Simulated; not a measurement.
Reaction (ligand exchange at a Ge–S bond): `C[O][Ge]([CH3])([F])[SH]` + NH₃ → `C[O][Ge]([CH3])([NH2])[F]` + H₂S

Computed with an electronic-structure code on PBE0-D4/def2-TZVP structures; ΔE is electronic, products minus reactants. CBS: MP2 limit from def2 TZ/QZ plus the TZ coupled-cluster correction, frozen cores. This one scheme is used for every species. Functionals use def2-TZVPP. B3LYP here is the variant with VWN-RPA as its local correlation; programs differ in this. For Ge outer-core shells are correlated without core-valence functions, which leaves a few kJ/mol of doubt a bond. Scalar relativity is left out up to krypton. Each species was taken in one conformer, which may not be the lowest.

`C[O][Ge]([CH3])([F])[SH]`:

```xyz
13

C    -1.823    0.884   -0.885
O    -1.145    0.331    0.224
Ge    0.488   -0.300    0.067
C     1.051   -0.895    1.805
F     0.400   -1.649   -1.035
S     1.830    1.131   -0.963
H    -1.217    1.639   -1.398
H    -2.732    1.362   -0.514
H    -2.106    0.110   -1.606
H     1.200   -0.034    2.457
H     1.985   -1.449    1.717
H     0.278   -1.537    2.226
H     1.792    0.407   -2.094
```

NH₃:

Cartesian coordinates in Å:
```
N 0.127 0.101 -0.230
H 0.661 0.294 0.608
H -0.791 0.507 -0.098
H 0.003 -0.903 -0.280
```

`C[O][Ge]([CH3])([NH2])[F]`:

```xyz
14

C    -1.759    1.130    0.773
O    -1.239   -0.167    0.581
Ge    0.182   -0.407   -0.430
C     1.817    0.367    0.236
N     0.242   -2.198   -0.661
F    -0.174    0.450   -1.918
H    -2.004    1.618   -0.177
H    -1.063    1.774    1.325
H    -2.673    1.040    1.362
H     2.052   -0.050    1.215
H     2.635    0.152   -0.451
H     1.707    1.448    0.317
H     0.931   -2.537   -1.316
H    -0.654   -2.621   -0.857
```

H₂S:

Cartesian coordinates in Å:
```
S 0.592 -0.183 0.016
H -0.351 -0.167 -0.938
H -0.241 0.350 0.922
```

```
          level  ΔE (kJ/mol)
       B3LYP-D4         36.9
  HF/def2-TZVPP         23.3
CCSD/def2-TZVPP         27.6
 MP2/def2-QZVPP         35.7
```

Problem. What does CCSD(T)/CBS give? (Best estimate.)

Solution. The calculation gave: +33.8 kJ/mol. The listed levels differ from it by 3.1, -10.5, -6.2, 1.9 kJ/mol.

Largest T1 diagnostic among the species: 0.012.

In def2-TZVPP, CCSD(T) changes the Hartree–Fock value by +6.9 kJ/mol (the triples alone add +2.6 kJ/mol) and MP2 changes it by +10.5 kJ/mol. The D4 term adds +3.1 kJ/mol with B3LYP and +1.7 kJ/mol with PBE0; it sums over pairs of atoms, weighted by their polarisabilities, and B3LYP, whose exchange is more repulsive, gets the larger term.

CCSD(T)/CBS has its own doubt, a few kJ/mol and more with outer-core shells, so smaller differences from it don't rank the levels.

Wall times of runs on species here (3 to 14 atoms): B3LYP-D4/def2-TZVPP single point (4 runs), 0.25 to 11 s each on 2 threads, plus one NVIDIA H100 GPU for 2 of the runs; PBE0-D4/def2-TZVPP single point (4 runs), 0.25 to 13 s each on 2 threads, plus one NVIDIA H100 GPU for 2 of the runs; CCSD(T)/def2-TZVPP single point (4 runs), 0.3 to 26 s each on 2 threads, plus one NVIDIA H100 GPU for 2 of the runs; CCSD(T)/def2-QZVPP single point (2 runs), 8 to 10 s each on 2 threads; PBE0-D4/def2-TZVP relaxation (4 runs), 0.6 to 72 s each on 2 threads, plus one NVIDIA H100 GPU for 2 of the runs; MP2/def2-QZVPP single point (2 runs), 4.5 to 20 s each on one NVIDIA H100 GPU, with 2 threads. The processor was AMD EPYC 7R13 (where recorded). Some hosts and some GPUs were shared, so the times are rough. The program was a development build.
